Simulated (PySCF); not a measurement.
# EPR parameters of C7H5F2

Compound: C₇H₅F₂ (doublet state).
Geometry (GFN2-xTB, Å), atoms numbered from 1 in this order:
```xyz
14
C7H5F2 angstrom
C      2.6967   -0.8813    0.3796
C      1.6856   -0.3137    0.6789
C      0.4708    0.3810    1.0395
F      0.2537    0.3018    2.4043
C      0.3123    1.7718    0.4312
C     -0.7584    1.3376   -0.3332
C     -0.7540    0.0445    0.1829
C     -1.5374   -1.1931    0.0494
F     -2.4318   -1.1114   -0.9868
H      3.5826   -1.3755    0.1120
H      0.8596    2.6794    0.5643
H     -1.3724    1.8118   -1.0755
H     -0.8852   -2.0565   -0.1487
H     -2.1228   -1.3969    0.9601
```

The hyperfine couplings belong to this conformer and change with its torsions.

The species is `C#C[C@@]1(F)[CH]C=C1CF` [radical].

Theory: UKS B3LYP, pcH-1 on C F H, non-relativistic, mean-field spin-orbit, GIAO in PySCF. One conformer (not necessarily the lowest) at the GFN2-xTB geometry, without solvent, vibrations or thermal averaging. A GFN2-xTB geometry isn't a minimum of the functional, and hyperfine couplings can be far from their values at a DFT geometry. No stability test was run, so a lower SCF solution isn't excluded. ⟨S²⟩ is 0.776 where a pure state has 0.75.

```
g1, g2, g3                      : 2.00241, 2.00257, 2.00271
g_iso                           : 2.00256
Form of g                       : rhombic: the two nearest values differ by 46 % of g3 − g1
⟨S²⟩                            : 0.7756 (exact 0.7500)
α and β electrons               : 33, 32
HOMO–LUMO gap, α and β orbitals : 4.79, 5.61 eV
Total energy                    : -469.27270 Eh
```

Hyperfine couplings atom by atom, in MHz; T1 to T3 are the principal values of the dipolar part:

```tsv
atom	isotope	a_iso	T1	T2	T3	Mulliken spin population
C1	13C	2.8	-1.8	-1.2	3.0	0.03
C2	13C	4.1	-1.6	-1.1	2.7	-0.01
C3	13C	-33.1	-2.6	0.5	2.1	-0.08
F4	19F	3.5	-21.4	6.0	15.4	0.01
C5	13C	68.8	-53.9	-51.8	105.7	0.67
C6	13C	-47.8	-27.6	12.8	14.8	-0.25
C7	13C	69.8	-54.1	-52.0	106.1	0.64
C8	13C	-25.4	-1.5	0.2	1.3	-0.05
F9	19F	6.3	-7.4	-7.1	14.5	0.00
H10	1H	-2.0	-1.6	-0.8	2.4	0.00
H11	1H	-46.0	-26.6	-0.3	26.8	-0.03
H12	1H	10.1	-4.2	0.0	4.2	0.01
H13	1H	66.9	-3.5	-2.9	6.4	0.03
H14	1H	85.6	-4.0	-2.2	6.3	0.04
```

The largest Mulliken spin populations are on C5 (+0.67), C7 (+0.64), C6 (-0.25) and C3 (-0.08). The positive populations add up to 1.41 and the negative ones to -0.41, together 2S = 1. The angles at C5 add up to 360.0°, so it is planar; its axial dipolar tensor and the negative coupling of its proton fit spin in a p orbital normal to that plane.

Under fast tumbling the dipolar parts average out, and these isotropic splittings remain (the largest six): 1 × 1H (H14, I = 1/2, 2 lines) with 3.05 mT, 1 × 1H (H13, I = 1/2, 2 lines) with 2.39 mT, 1 × 1H (H11, I = 1/2, 2 lines) with 1.64 mT, 1 × 1H (H12, I = 1/2, 2 lines) with 0.36 mT, 1 × 19F (F9, I = 1/2, 2 lines) with 0.22 mT and 1 × 19F (F4, I = 1/2, 2 lines) with 0.12 mT.

The 13C coupling of C7 (69.8 MHz) shows only in satellite lines or after enrichment, since that isotope makes up about 1.07 % of natural carbon.

The spin density at the nucleus, in bohr⁻³, is negative for C6 (-0.0425), C3 (-0.0295) and C8 (-0.0226), for instance. A restricted open-shell determinant has no negative spin density anywhere; here it arises because α and β orbitals differ (spin polarisation).

On Arm Neoverse V1, one thread, shared host with 32 logical CPUs at a one-minute load of 26, this took 87 s (with the writing of density and orbital grids) and 1.0 GiB of memory at its peak.
